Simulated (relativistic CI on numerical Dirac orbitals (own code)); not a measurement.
## Ac41+: sensitivity of the levels to the model

Base calculation: Dirac-Coulomb-Breit CI, orbitals from a KLI potential per configuration, a model potential for QED, unscaled Slater integrals.

CI space (outside the closed core [Ar] 3d10): 4s²4p⁶4d¹⁰4f², 4s²4p⁶4d⁹4f³, 4s²4p⁶4d¹⁰4f5s, 4s²4p⁵4d¹⁰4f³, 4s²4p⁶4d¹⁰4f5p, 4s²4p⁶4d¹⁰5s², 4s4p⁶4d¹⁰4f³, 4s²4p⁶4d¹⁰5s5p, 4s²4p⁶4d¹⁰4f5d, 4s²4p⁶4d⁹4f²5s, 4s²4p⁶4d¹⁰5p², 4s²4p⁶4d¹⁰5s5d, 4s²4p⁶4d⁹4f5s², 4s²4p⁶4d¹⁰4f5f, 4s²4p⁶4d⁹4f²5p, 4s²4p⁶4d¹⁰5p5d. Levels of other configurations are missing.

Variants: (1) valence Slater integrals scaled by 0.9; (2) configuration mixing switched off. Shifts of the energy above 4s²4p⁶4d¹⁰4f² ³H4, in cm⁻¹, for the lowest level and the first level of each name with at least 55 % of one term (blank where a level changes its place among those of its configuration and J or its character, or is not in the variant):

```
            Level     Base    Δ(1)   Δ(2)
4s²4p⁶4d¹⁰4f² ³H4        0       0      0
4s²4p⁶4d¹⁰4f² ³F2    33242   -2677  +1687
4s²4p⁶4d¹⁰4f² ³H5    92992    +425    +27
4s²4p⁶4d¹⁰4f² ³F3   113223   -1372  +1137
4s²4p⁶4d¹⁰4f² ³P0   124395  -10775  +3527
4s²4p⁶4d¹⁰4f² ³H6   148204   -3170   +854
4s²4p⁶4d¹⁰4f² ³P1   185781   -8221  +3883
4s²4p⁶4d¹⁰4f² ³F4   212565   -1587   +564
4s²4p⁶4d¹⁰4f² ¹I6   218973   -4297  +1257
4s²4p⁶4d¹⁰4f² ¹S0   370955  -18241  +2087
4s²4p⁶4d⁹4f³ ⁵G°2  2208705  +12710   -880
4s²4p⁶4d⁹4f³ ⁵D°0  2283991   +7569  -1309
```

At this charge energies of transitions that change n are usually good to better than 1 %, and those within a shell (Δn = 0) to a few per cent.

Ionisation energy from the two ground configurations alone: base 1884.16 eV; valence Slater integrals scaled by 0.9 1883.78 eV. The NIST ASD value (theoretical) is 1900 eV.

LS names give the leading component of a level, which can be under half, so a name can repeat, a term be missing and a line seem to break the LS rules.

Time and hardware: 3 timed runs behind this took 1.8 to 1.9 s of wall time each, on one thread (processor not recorded).
